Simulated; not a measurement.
The stability check found this closed-shell singlet solution to be a minimum.  By single points with PBE-D3(BJ)/def2-SVP it is the lowest of the spin states computed. This state lies 0.93 eV below the relaxed state of multiplicity 3.

Species: [3]rhombene `c1cc2cc3ccc4cc5cccc6cc7ccc8cc(c1)c2c1c3c4c(c56)c7c81` (charge 0, multiplicity 1).

Calculation: the program with PBE-D3(BJ)/def2-SVP. No frequencies were computed at this level.

Input:
```yaml
crystal:
  periodic: [false, false, false]
  atoms:
    - { symbol: C, position_ang: [-4.860425, -2.807725, -0.004265] }
    - { symbol: C, position_ang: [-4.87066, -1.425472, -0.004485] }
    - { symbol: C, position_ang: [-3.672032, -0.700051, -0.003062] }
    - { symbol: C, position_ang: [-3.646528, 0.71267, -0.002826] }
    - { symbol: C, position_ang: [-2.463917, 1.416717, -0.001023] }
    - { symbol: C, position_ang: [-2.424781, 2.849789, -0.000022] }
    - { symbol: C, position_ang: [-1.257305, 3.524186, 0.002423] }
    - { symbol: C, position_ang: [0.003661, 2.842167, 0.003237] }
    - { symbol: C, position_ang: [1.204353, 3.514919, 0.005289] }
    - { symbol: C, position_ang: [2.440884, 2.831246, 0.004313] }
    - { symbol: C, position_ang: [3.668083, 3.50716, 0.005173] }
    - { symbol: C, position_ang: [4.860422, 2.807762, 0.002561] }
    - { symbol: C, position_ang: [4.870648, 1.425484, -0.000244] }
    - { symbol: C, position_ang: [3.672064, 0.700039, -0.000043] }
    - { symbol: C, position_ang: [3.646554, -0.712683, -0.001323] }
    - { symbol: C, position_ang: [2.463929, -1.416713, -0.000533] }
    - { symbol: C, position_ang: [2.424798, -2.849809, -0.000333] }
    - { symbol: C, position_ang: [1.257348, -3.524223, 0.000224] }
    - { symbol: C, position_ang: [-0.003667, -2.842204, -0.0001] }
    - { symbol: C, position_ang: [-1.204344, -3.514946, -0.000552] }
    - { symbol: C, position_ang: [-2.440925, -2.831287, -0.00162] }
    - { symbol: C, position_ang: [-3.668104, -3.507177, -0.002764] }
    - { symbol: C, position_ang: [-2.441479, -1.410397, -0.001716] }
    - { symbol: C, position_ang: [-1.220755, -0.705207, -0.000574] }
    - { symbol: C, position_ang: [-1.220043, 0.710876, 0.000001] }
    - { symbol: C, position_ang: [-0.006306, 1.41201, 0.001522] }
    - { symbol: C, position_ang: [1.220764, 0.705187, 0.001245] }
    - { symbol: C, position_ang: [2.4415, 1.410379, 0.001866] }
    - { symbol: C, position_ang: [1.220044, -0.710922, 0.000217] }
    - { symbol: C, position_ang: [0.006317, -1.41204, -0.000085] }
    - { symbol: H, position_ang: [-5.796209, -3.348273, -0.005231] }
    - { symbol: H, position_ang: [-5.808706, -0.889177, -0.005704] }
    - { symbol: H, position_ang: [-4.587306, 1.246106, -0.003935] }
    - { symbol: H, position_ang: [-3.368105, 3.37784, -0.001101] }
    - { symbol: H, position_ang: [-1.243485, 4.605168, 0.003485] }
    - { symbol: H, position_ang: [1.212215, 4.596375, 0.007223] }
    - { symbol: H, position_ang: [3.672231, 4.58768, 0.007673] }
    - { symbol: H, position_ang: [5.796144, 3.348386, 0.002813] }
    - { symbol: H, position_ang: [5.808738, 0.889265, -0.002445] }
    - { symbol: H, position_ang: [4.587298, -1.246184, -0.002591] }
    - { symbol: H, position_ang: [3.368142, -3.377829, -0.000403] }
    - { symbol: H, position_ang: [1.243421, -4.605193, 0.000704] }
    - { symbol: H, position_ang: [-1.212232, -4.596407, -0.000331] }
    - { symbol: H, position_ang: [-3.672245, -4.587695, -0.002557] }
basis:
  gaussian: { orbitals: def2-svp }
hamiltonian:
  xc: pbe
  dispersion: d3bj
relax:
  max_steps: 150
  f_tol: 0.02
scf:
  lower_state_search: light
```

Output:

```
Functional definition: PBE
5552 factors; their error is unknown
mean field evaluation 1: about -31248.4861 eV, gradient 1.0e2 eV
mean field evaluation 2: about -31243.0463 eV, gradient 1.2e2 eV
mean field evaluation 4: about -31279.6731 eV, gradient 1.0e1 eV
mean field evaluation 8: about -31279.9331 eV, gradient 2.8e-1 eV
mean field evaluation 16: about -31279.5327 eV, gradient 5.8e-2 eV
mean field -31279.53267570 eV, -1149.5016238034 hartree, gradient 6.5e-6 eV, S^2 0.000000; 0 other end points of the search recorded, 0 dependent functions left out
reference -31279.53273276 eV, -1149.5016259000 hartree; 97, 97 occupied and 393, 393 virtual orbitals, 5552 factors
relax step   1: F+E_penalty+E_count = -31281.66118503 eV  Δ(F+E_penalty+E_count) = +0.000e0 eV  max|allowed force component| = 7.296e-1 eV/Å  Δτ_max = 0.0000 Å  (42 SCF iters, accepted)
these checks for a lower state are left out or cut short: starts, cluster_reference, orbital_swaps, neighbouring_geometries, increment
5552 factors; their error is unknown
mean field evaluation 32: about -31279.8891 eV, gradient 8.9e-1 eV
mean field -31279.89086130 eV, -1149.5147868811 hartree, gradient 2.5e-5 eV, S^2 0.000000; 0 other end points of the search recorded, 0 dependent functions left out
reference -31279.89091924 eV, -1149.5147890104 hartree; 97, 97 occupied and 393, 393 virtual orbitals, 5552 factors
relax step   2: F+E_penalty+E_count = -31282.00549761 eV  Δ(F+E_penalty+E_count) = -3.443e-1 eV  max|allowed force component| = 1.909e-1 eV/Å  Δτ_max = 0.0648 Å  (37 SCF iters, accepted)
these checks for a lower state are left out or cut short: starts, cluster_reference, orbital_swaps, neighbouring_geometries, increment
5552 factors; their error is unknown
mean field -31279.92482998 eV, -1149.5160352071 hartree, gradient 1.8e-5 eV, S^2 0.000000; 0 other end points of the search recorded, 0 dependent functions left out
reference -31279.92488826 eV, -1149.5160373490 hartree; 97, 97 occupied and 393, 393 virtual orbitals, 5552 factors
relax step   3: F+E_penalty+E_count = -31282.03340155 eV  Δ(F+E_penalty+E_count) = -2.790e-2 eV  max|allowed force component| = 3.244e-2 eV/Å  Δτ_max = 0.0236 Å  (38 SCF iters, accepted)
these checks for a lower state are left out or cut short: starts, cluster_reference, orbital_swaps, neighbouring_geometries, increment
5552 factors; their error is unknown
mean field -31279.92472966 eV, -1149.5160315207 hartree, gradient 2.7e-5 eV, S^2 0.000000; 0 other end points of the search recorded, 0 dependent functions left out
reference -31279.92478795 eV, -1149.5160336627 hartree; 97, 97 occupied and 393, 393 virtual orbitals, 5552 factors
relax step   4: F+E_penalty+E_count = -31282.03334154 eV  Δ(F+E_penalty+E_count) = +6.001e-5 eV  max|allowed force component| = 1.544e-2 eV/Å  Δτ_max = 0.0021 Å  (39 SCF iters, rejected (line search))
these checks for a lower state are left out or cut short: starts, cluster_reference, orbital_swaps, neighbouring_geometries, increment
5552 factors; their error is unknown
mean field -31279.92510306 eV, -1149.5160452428 hartree, gradient 2.7e-5 eV, S^2 0.000000; 0 other end points of the search recorded, 0 dependent functions left out
reference -31279.92516136 eV, -1149.5160473850 hartree; 97, 97 occupied and 393, 393 virtual orbitals, 5552 factors
relax step   5: F+E_penalty+E_count = -31282.03350882 eV  Δ(F+E_penalty+E_count) = -1.073e-4 eV  max|allowed force component| = 5.834e-3 eV/Å  Δτ_max = 0.0010 Å  (38 SCF iters, accepted)
5552 factors; their error is unknown
mean field evaluation 64: about -31279.9251 eV, gradient 2.7e-5 eV
mean field -31279.92510306 eV, -1149.5160452428 hartree, gradient 2.7e-5 eV, S^2 0.000000; 1 other end points of the search recorded, 0 dependent functions left out
reference -31279.92516136 eV, -1149.5160473850 hartree; 97, 97 occupied and 393, 393 virtual orbitals, 5552 factors
Total energy: -31282.03356712 eV, -1149.5935298677 hartree
Atom 0 at    -4.920383    -2.842391    -0.003994 Å, force    -0.000750    -0.000408    -0.000013 eV/Å
Atom 1 at    -4.930211    -1.441492    -0.003512 Å, force    -0.000062    -0.001025     0.000081 eV/Å
Atom 2 at    -3.717289    -0.706844    -0.002297 Å, force    -0.002244     0.003101     0.000084 eV/Å
Atom 3 at    -3.689601     0.719885    -0.001542 Å, force     0.000147    -0.005550    -0.000007 eV/Å
Atom 4 at    -2.492826     1.435540    -0.000266 Å, force     0.000328     0.005834     0.000285 eV/Å
Atom 5 at    -2.454921     2.880960     0.000803 Å, force    -0.003121    -0.004147    -0.000119 eV/Å
Atom 6 at    -1.269270     3.565882     0.002071 Å, force     0.005148     0.000640     0.000056 eV/Å
Atom 7 at     0.001790     2.876618     0.002224 Å, force    -0.005196     0.002614    -0.000260 eV/Å
Atom 8 at     1.219622     3.555822     0.003244 Å, force     0.004726    -0.002883     0.000016 eV/Å
Atom 9 at     2.469387     2.867049     0.002982 Å, force    -0.001615     0.003465    -0.000147 eV/Å
Atom 10 at     3.711738     3.550753     0.003684 Å, force     0.000958    -0.000480     0.000051 eV/Å
Atom 11 at     4.920384     2.842381     0.003086 Å, force     0.000731     0.000447    -0.000100 eV/Å
Atom 12 at     4.930214     1.441484     0.001902 Å, force     0.000037     0.000981     0.000190 eV/Å
Atom 13 at     3.717292     0.706835     0.001368 Å, force     0.002244    -0.003087     0.000162 eV/Å
Atom 14 at     3.689602    -0.719893     0.000473 Å, force    -0.000171     0.005499    -0.000032 eV/Å
Atom 15 at     2.492826    -1.435549     0.000027 Å, force    -0.000308    -0.005827     0.000154 eV/Å
Atom 16 at     2.454921    -2.880968    -0.000570 Å, force     0.003136     0.004151     0.000001 eV/Å
Atom 17 at     1.269269    -3.565890    -0.001020 Å, force    -0.005175    -0.000649     0.000108 eV/Å
Atom 18 at    -0.001791    -2.876628    -0.001104 Å, force     0.005242    -0.002640    -0.000314 eV/Å
Atom 19 at    -1.219623    -3.555833    -0.001853 Å, force    -0.004741     0.002891     0.000004 eV/Å
Atom 20 at    -2.469387    -2.867060    -0.002295 Å, force     0.001584    -0.003494    -0.000029 eV/Å
Atom 21 at    -3.711739    -3.550763    -0.003344 Å, force    -0.000908     0.000471     0.000018 eV/Å
Atom 22 at    -2.470265    -1.427018    -0.001749 Å, force     0.003688     0.002127    -0.000071 eV/Å
Atom 23 at    -1.235608    -0.713786    -0.000719 Å, force    -0.004357    -0.002506    -0.000013 eV/Å
Atom 24 at    -1.234374     0.719126     0.000073 Å, force     0.002545     0.001055    -0.000155 eV/Å
Atom 25 at    -0.006296     1.428556     0.001131 Å, force    -0.002188    -0.001651     0.000132 eV/Å
Atom 26 at     1.235608     0.713776     0.001073 Å, force     0.004365     0.002484    -0.000001 eV/Å
Atom 27 at     2.470266     1.427007     0.001828 Å, force    -0.003684    -0.002111    -0.000097 eV/Å
Atom 28 at     1.234374    -0.719136     0.000202 Å, force    -0.002532    -0.000993    -0.000102 eV/Å
Atom 29 at     0.006297    -1.428566    -0.000522 Å, force     0.002135     0.001647     0.000156 eV/Å
Atom 30 at    -5.873409    -3.392938    -0.004899 Å, force     0.000408     0.000280     0.000036 eV/Å
Atom 31 at    -5.884747    -0.893093    -0.004048 Å, force     0.000667     0.000018     0.000095 eV/Å
Atom 32 at    -4.645767     1.266991    -0.001929 Å, force     0.001461     0.001755     0.000099 eV/Å
Atom 33 at    -3.412741     3.424075     0.000591 Å, force     0.002045     0.003744     0.000049 eV/Å
Atom 34 at    -1.261247     4.666939     0.002926 Å, force    -0.004270     0.000093    -0.000028 eV/Å
Atom 35 at     1.223356     4.657441     0.004165 Å, force    -0.002241    -0.000385    -0.000119 eV/Å
Atom 36 at     3.713547     4.651606     0.004664 Å, force    -0.000373    -0.000572    -0.000120 eV/Å
Atom 37 at     5.873416     3.392918     0.003529 Å, force    -0.000433    -0.000213     0.000067 eV/Å
Atom 38 at     5.884755     0.893093     0.001421 Å, force    -0.000712    -0.000036     0.000095 eV/Å
Atom 39 at     4.645767    -1.267002     0.000181 Å, force    -0.001457    -0.001748     0.000108 eV/Å
Atom 40 at     3.412745    -3.424075    -0.000600 Å, force    -0.002073    -0.003781    -0.000023 eV/Å
Atom 41 at     1.261238    -4.666947    -0.001382 Å, force     0.004316    -0.000108    -0.000097 eV/Å
Atom 42 at    -1.223364    -4.657452    -0.002222 Å, force     0.002280     0.000394    -0.000104 eV/Å
Atom 43 at    -3.713557    -4.651618    -0.003682 Å, force     0.000421     0.000602    -0.000096 eV/Å
Dipole moment:    -0.000002     0.000000    -0.000079 e Å
```

Cost: around 7 core-minutes (rough).
